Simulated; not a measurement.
The numbers below are computed, except where a source is named.
Problem. Isoelectronic series with 41 electrons, all held in the configuration [Kr] 4d5, which need not be the ground one along the series. Level of theory: Dirac Kohn-Sham, PBE, spin-unpolarised, spherical densities, finite nucleus; open shells are shared between the two j in proportion to 2j + 1; Fermi nuclear charge, rms radius of each element as measured or else 0.836 A^(1/3) + 0.57 fm (a radial shooting solver on a logarithmic mesh with Libxc functionals). Total energies (hartree) and mean radii <r> (bohr) (* marks an orbital that is empty in some or all of the ions):

| ion | E (hartree) | 5s1/2* | 4d5/2 | 4d3/2 | 4p3/2 | 4p1/2 |
|---|---|---|---|---|---|---|
| Th49+ | -24830.4712 | 0.5294 | 0.3222 | 0.3151 | 0.3277 | 0.3018 |
| Cf57+ | -30561.5668 | 0.4612 | 0.2856 | 0.2781 | 0.2912 | 0.2629 |
| Sg65+ | -37188.1762 | 0.4055 | 0.2563 | 0.2484 | 0.2615 | 0.2304 |

Estimate the row of Fl73+.

Solution. E (hartree) -44907.4600; 5s1/2* 0.3584; 4d5/2 0.2324; 4d3/2 0.2240; 4p3/2 0.2370; 4p1/2 0.2024.

Cost: 4 timed runs behind this needed 0.08 to 0.09 s of wall time each, on one thread (processor not recorded).
